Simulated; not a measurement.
Species: C+. Configuration: [He] 2s1.75 2p1 3p0.25 (fractional occupations, a model configuration).

Calculated with a radial shooting solver on a logarithmic mesh with Libxc functionals: scalar-relativistic Kohn-Sham, RPBE, spin-polarised, spherical densities, point nucleus; open shells are filled with parallel spins first.

Energy parts (eV):
total: -1013.703
kinetic: 1011.853
electron-nucleus: -2291.353
Hartree: 395.876
exchange-correlation: -130.078

Orbitals (lengths in bohr, moments of r in powers of bohr; <r^-3> diverges for s and p1/2):
| orbital | occ. | eigenvalue (eV) | <r^-3> |
|---|---|---|---|
| 1s up | 1 | -291.8585 | - |
| 1s down | 1 | -291.1842 | - |
| 2s up | 1 | -28.8245 | - |
| 2s down | 0.75 | -26.2336 | - |
| 2p up | 1 | -19.9041 | 2.382 |
| 2p down | 0 | -17.4755 | 2.298 |
| 3s up | 0 | -6.3210 | - |
| 3p up | 0.25 | -4.7216 | 0.2665 |
| 3d up | 0 | -3.1816 | 0.01762 |

The highest occupied level is 3p up at -4.722 eV. The configuration is held as typed, so some empty levels lie below it. Spin moment in Bohr magnetons: 1.5. Summed over all electrons, <r^2> = 15.27 bohr^2, which gives a Langevin (diamagnetic) susceptibility term of -12.1 x 10^-6 cm^3/mol.

Timing: the run behind this took 0.14 s on one thread of Arm Neoverse N1. The host was shared with other jobs, which can slow a run.
